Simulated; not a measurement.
Consider the formal exchange of groups at the Se–C bond: `C[Se]C[SiH3]` + `C[Se][SiH]([Se]C)[Se]C` → `C[Se][Si]([Se]C)([Se]C)[Se]C` + `C[SiH3]`.

Isolated molecules relaxed with PBE0-D4/def2-TZVP; ΔE leaves out vibrations. CCSD(T)/CBS adds triple-zeta CCSD(T) − MP2 to the extrapolated MP2 energy (def2 sets, frozen cores). This one scheme is used for every species. DFT in def2-TZVPP. For Se outer-core shells are correlated without core-valence functions, which leaves a few kJ/mol of doubt a bond. Scalar relativity is left out up to krypton. One conformer a species, not always the lowest.

Question: Is it downhill or uphill in electronic energy at CCSD(T)/CBS, and by how much? (An estimate is asked.)

Answer: the program gave: Downhill: ΔE = -135.4 kJ/mol.

Question: What do these levels give: LDA (SPW92), BHLYP-D4, r2SCANh, HF/def2-TZVPP, SCS-MP2/def2-TZVPP, MP2/CBS(def2)? (An estimate is asked.)

Answer: the program gave: LDA (SPW92) -136.3, BHLYP-D4 -139.4, r2SCANh -132.4, HF/def2-TZVPP -107.9, SCS-MP2/def2-TZVPP -132.5, MP2/CBS(def2) -148.8 kJ/mol.

Largest T1 diagnostic among the species: 0.010.

In def2-TZVPP, CCSD(T) changes the Hartree–Fock value by −23.3 kJ/mol (the triples alone add −5.0 kJ/mol) and MP2 changes it by −36.8 kJ/mol. The D4 term adds −22.2 kJ/mol with B3LYP and −13.1 kJ/mol with PBE0; it sums over pairs of atoms, weighted by their polarisabilities, and B3LYP, whose exchange is more repulsive, gets the larger term.

B3LYP here is the variant with VWN-RPA as its local correlation; programs differ in this.

Wall times of runs on species here (8 to 21 atoms): PBE0-D4/def2-TZVPP single point (4 runs), 0.7 to 3.7 s each on 4 to 11 threads, plus one NVIDIA H100 GPU for 2 of the runs; PBE0-D4/def2-TZVP vibrational analysis (2 runs), 18 s to 3.2 min each on 4 threads. They ran on various AMD EPYC, Arm Neoverse and Intel Xeon processors. The hosts and some GPUs were shared, and the program was a development build.
